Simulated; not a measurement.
Results of a calculation; reference values are marked as such.
Correlation energies from several functionals, in hartree. Species: Cs4+ [Kr] 4d10 5s2 5p3; Mo [Kr] 4d5 5s1; Re22+ [Kr] 4d10 4f7. Level of theory: non-relativistic Kohn-Sham, LDA (Slater exchange, Perdew-Wang correlation), spin-polarised, spherical densities, point nucleus (a radial shooting solver on a logarithmic mesh with Libxc functionals). Every spin shell is full or empty, so the densities are truly spherical. Functionals are evaluated on that one density, not self-consistently.

functional,Cs4+,Mo,Re22+
PW92,-5.0574,-3.8147,-6.0707
PZ,-5.0543,-3.8074,-6.0686
Wigner,-2.6855,-2.0736,-2.8418
Chachiyo,-4.9928,-3.7587,-6.0048
PBEsol,-3.1777,-2.3681,-3.7500
LYP,-2.6449,-2.0000,-2.9650
P86,-3.1880,-2.3611,-3.8381
PW91,-3.0415,-2.2538,-3.6334
AM05,-4.7218,-3.5420,-5.7117
OP (B88),-2.5671,-1.9302,-2.9439
TPSS,-2.8083,-2.0763,-3.3357
revTPSS,-2.8386,-2.1039,-3.3565
r2SCAN,-2.8255,-2.1045,-3.3193
B95,-3.4710,-2.5035,-4.3259
Tao-Mo,-2.7171,-1.9967,-3.2531

Time and hardware: 3 timed runs behind this took 0.17 to 0.18 s of wall time each, on one thread (processor not recorded).
